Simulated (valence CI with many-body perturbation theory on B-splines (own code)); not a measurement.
Values are calculated unless marked as measured or tabulated.
**Lv LXVI: magnetic and hyperfine properties of the levels**

Method: configuration interaction combined with many-body perturbation theory (CI+MBPT): five valence electrons over a frozen Dirac-Fock core [Kr] 4d10, a basis of 7 s, 7 p, 7 d, 7 f, 4 g, 2 h functions for each j, with the one-electron correlation potential Σ1, the two-electron term Σ2, the three-electron term Σ3, Breit, model QED; selected CI, second order for the rest, scaled by the run's own slope (own B-spline code, finite nucleus).

The last digits are not significant, and no measured levels were compared; by estimate large intervals hold to a few tenths of a per cent, small ones and those within an open d or f shell to about a per cent. Among the levels kept, up to 970 cm⁻¹ of a level comes from second order outside the variational space, and about a tenth of that is noise between levels of different J, which matters for small intervals. Only levels of the ground parity were solved; by the run's estimate the other parity begins above the list, which can be wrong where configurations are misplaced. The start configuration was taken from a lighter ion of the sequence.

A/g_I is the dipole constant over the nuclear g factor μ/I (μ in nuclear magnetons, uniformly magnetised nucleus), B/Q the quadrupole constant per barn. Both hold the static response of the core; the bare values leave it out. Large factors of s and p1/2 electrons are usually good to 5 to 10 %; those of open d and f shells near neutrality can be off by tens of per cent, and small factors of p3/2, d and f electrons come from cancelling terms and can be off by a factor of two or in sign, in half-filled shells by more. B is blank for J = 1/2, where it vanishes, and for nearly pure S terms. Energies count from the lowest level.

Levels are named by their leading jj configuration (3d3/2^4 stands for four electrons in 3d with j = 3/2), which in mixed levels can hold well under half, so a name can repeat and another be missing. Letters in brackets count levels of one name in rising energy.

```tsv
Level	E (eV)	g	A/g_I (MHz)	A/g_I bare	B/Q (MHz/b)	B/Q bare
(4f5/2^5) J=5/2	0.00	0.793	34100	33500	-38100	-33900
(4f5/2^4 4f7/2) J=7/2 [a]	46.77	0.993	22900	23700	-31500	-28200
(4f5/2^4 4f7/2) J=5/2 [a]	48.61	0.910	28000	28300	-22800	-19800
(4f5/2^4 4f7/2) J=3/2 [a]	49.76	0.825	33800	33900	-11800	-10000
(4f5/2^4 4f7/2) J=1/2	52.68	0.045	76700	71300		
(4f5/2^4 4f7/2) J=15/2	52.77	0.982	24600	25500	9660	7240
(4f5/2^4 4f7/2) J=9/2 [a]	54.97	0.997	23300	24300	-9880	-9140
(4f5/2^4 4f7/2) J=11/2 [a]	56.58	0.987	24200	25200	1600	912
(4f5/2^4 4f7/2) J=13/2	57.47	0.977	24700	25700	-292	-1010
(4f5/2^4 4f7/2) J=7/2 [b]	60.81	1.023	22000	23200	3420	2910
(4f5/2^4 4f7/2) J=9/2 [b]	64.22	1.026	22200	23600	26000	22700
(4f5/2^4 4f7/2) J=5/2 [b]	66.43	1.175	14100	16500	8770	7390
(4f5/2^4 4f7/2) J=11/2 [b]	68.54	1.047	21500	23100	52200	45400
(4f5/2^4 4f7/2) J=3/2 [b]	69.31	1.418	-107	3800	22900	19800
(4f5/2^4 4f7/2) J=7/2 [c]	84.47	1.180	14100	16700	59700	51900
(4f5/2^3 4f7/2^2) J=9/2 [a]	97.53	1.060	18800	19900	-25700	-22900
(4f5/2^3 4f7/2^2) J=5/2 [a]	99.62	0.924	27600	28200	-24400	-21400
(4f5/2^3 4f7/2^2) J=7/2 [a]	100.46	1.090	17100	18300	-1880	-1650
(4f5/2^3 4f7/2^2) J=15/2 [a]	100.47	1.039	21400	22800	-3850	-4300
(4f5/2^3 4f7/2^2) J=3/2 [a]	101.51	0.790	34500	33900	772	451
(4f5/2^3 4f7/2^2) J=1/2 [a]	101.68	0.150	74900	71500		
(4f5/2^3 4f7/2^2) J=11/2 [a]	101.72	1.047	20300	21500	-15900	-14200
(4f5/2^3 4f7/2^2) J=17/2 [a]	102.61	1.014	22400	23500	22600	19200
(4f5/2^3 4f7/2^2) J=13/2 [a]	102.69	1.039	21200	22500	-10500	-9720
(4f5/2^3 4f7/2^2) J=5/2 [b]	104.36	1.179	12200	14100	745	833
(4f5/2^3 4f7/2^2) J=7/2 [b]	106.20	0.966	25700	26700	-1280	-1180
(4f5/2^3 4f7/2^2) J=9/2 [b]	106.47	1.072	19100	20500	20000	17300
(4f5/2^3 4f7/2^2) J=21/2	107.03	1.018	22600	23800	48200	41300
(4f5/2^3 4f7/2^2) J=15/2 [b]	107.32	1.001	23100	24100	4860	4170
(4f5/2^3 4f7/2^2) J=19/2	107.40	1.017	22400	23600	36600	31400
(4f5/2^3 4f7/2^2) J=3/2 [b]	107.76	1.614	-13900	-9570	14500	12500
(4f5/2^3 4f7/2^2) J=17/2 [b]	108.29	0.991	24000	25100	-247	-185
(4f5/2^3 4f7/2^2) J=9/2 [c]	108.36	1.032	21600	22800	1050	829
(4f5/2^3 4f7/2^2) J=13/2 [b]	108.66	0.994	24200	25400	2500	2030
(4f5/2^3 4f7/2^2) J=11/2 [b]	108.71	0.991	24100	25100	644	432
(4f5/2^3 4f7/2^2) J=13/2 [c]	109.93	1.006	22700	23700	20.1	83.6
(4f5/2^3 4f7/2^2) J=9/2 [d]	111.31	1.029	22100	23500	2900	2290
(4f5/2^3 4f7/2^2) J=11/2 [c]	111.50	1.127	16200	18100	38400	33200
(4f5/2^3 4f7/2^2) J=5/2 [c]	112.59	0.854	31700	31900	18400	15900
(4f5/2^3 4f7/2^2) J=15/2 [c]	113.38	1.054	20400	21800	13000	10500
```

The calculation behind this took 4.2 min on one thread of Intel Xeon at 2.3 GHz. The host was shared with other jobs.
